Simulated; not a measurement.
Species: BNH₂ (charge 0, triplet). 
Geometry from a B3LYP-D3(BJ)/def2-TZVP optimisation:
```xyz
4

B      0.6268     0.1122     0.5133
N     -0.5539    -0.0287    -0.1851
H      1.6084    -0.1888    -0.1319
H     -0.8656    -0.1715    -1.1392
```
Charge 0, spin multiplicity 3.

Basis-set convergence of Hartree-Fock and CCSD correlation energies (hartree) with the program. Correlated levels leave the core frozen; radicals and triplets are spin-unrestricted; no spin-orbit term is included. Non-relativistic.

| basis | functions | E(HF) | E(corr, CCSD) |
|---|---|---|---|
| aug-cc-pVDZ | 64 | -80.20027 | -0.23454 |
| aug-cc-pVTZ | 138 | … | … |

**Question.** Some entries are withheld; supply them.

**Answer.** 
- aug-cc-pVTZ, E(HF): -80.21970
- aug-cc-pVTZ, E(corr, CCSD): -0.27698
